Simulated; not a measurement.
Consider the ligand exchange at a B–N bond: `BNCC=C` + `[CH3][AlH][OH]` → `B[O][AlH][CH3]` + `C=CCN`.

Gas-phase electronic energies from the program, PBE0-D4/def2-TZVP geometries. CCSD(T)/CBS adds triple-zeta CCSD(T) − MP2 to the extrapolated MP2 energy (def2 sets, frozen cores). DFT in def2-TZVPP. Each species was taken in one conformer, which may not be the lowest.

Is it downhill or uphill in electronic energy at CCSD(T)/CBS, and by how much? (Estimate.)

Computed: Uphill: ΔE = +22.0 kJ/mol.

What do these levels give: B97M-V, BLYP, r2SCAN0, LC-ωPBE, MP2/def2-SVP, CCSD/def2-SVP? (Best estimate.)

The program gave: B97M-V 16.4, BLYP 19.4, r2SCAN0 20.1, LC-ωPBE 22.2, MP2/def2-SVP 19.8, CCSD/def2-SVP 15.4 kJ/mol.

Largest T1 diagnostic among the species: 0.013.

In def2-TZVPP, CCSD(T) changes the Hartree–Fock value by +20.6 kJ/mol (the triples alone add +3.1 kJ/mol) and MP2 changes it by +23.2 kJ/mol. At CCSD(T), def2-SVP lies −4.1 kJ/mol from the extrapolated value and def2-TZVPP −0.0 kJ/mol. From BLYP to BHLYP (50 % exact exchange), in def2-TZVPP and without D4, ΔE moves by −6.1 kJ/mol.

Wall-clock times of runs on species here (8 to 13 atoms): CCSD(T)/def2-SVP single point (4 runs), 1.9 to 6 s each; PBE0-D4/def2-TZVP vibrational analysis (4 runs), 86 s to 2.8 min each. They ran on 2 to 4 threads of Arm Neoverse V1 (where recorded). Some hosts were shared with other jobs. The program was a development build.
